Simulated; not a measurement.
Consider the formal exchange of groups at a Mg–C bond: `C[CH2][Mg][Br]` + `C=C(F)Cl` → `[F][Mg][Br]` + `C=C(Cl)CC`.

Isolated molecules relaxed with PBE0-D4/def2-TZVP; ΔE leaves out vibrations. CBS: MP2 limit from def2 TZ/QZ plus the TZ coupled-cluster correction, frozen cores. DFT in def2-TZVPP. For Br, Mg outer-core shells are correlated without core-valence functions, which leaves a few kJ/mol of doubt a bond. Scalar relativity is left out up to krypton. Each species was taken in one conformer, which may not be the lowest.

```tsv
level	ΔE (kcal/mol)
LDA (SPW92)	-55.2
r2SCAN	-59.8
r2SCAN0	-60.9
HF/def2-SVP	-65.5
```

What does CCSD(T)/CBS give? (An estimate is asked.)

The calculation gave: -63.3 kcal/mol. The listed levels differ from it by 8.1, 3.5, 2.4, -2.2 kcal/mol.

Largest T1 diagnostic among the species: 0.011.

From r2SCAN to r2SCAN0 (25 % exact exchange), in def2-TZVPP and without D4, ΔE moves by −1.2 kcal/mol. The D4 term adds −2.1 kcal/mol with B3LYP and −1.1 kcal/mol with PBE0; it sums over pairs of atoms, weighted by their polarisabilities, and B3LYP, whose exchange is more repulsive, gets the larger term.

B3LYP here is the variant with VWN-RPA as its local correlation; programs differ in this.

CCSD(T)/CBS has its own doubt, a few kJ/mol and more with outer-core shells, so smaller differences from it don't rank the levels.

Wall times of runs on species here (3 to 12 atoms): PBE0-D4/def2-TZVPP single point (4 runs), 2 to 3.2 s each; CCSD(T)/def2-SVP single point (4 runs), 2.8 to 5.5 s each; CCSD(T)/def2-TZVPP single point (4 runs), 10 s to 3 min each; PBE0-D4/def2-TZVP vibrational analysis (4 runs), 51 s to 2.9 min each. They ran on 2 to 4 threads of Arm Neoverse V1 or Intel Xeon Platinum 8175M (where recorded). Some hosts were shared, and the program was a development build.
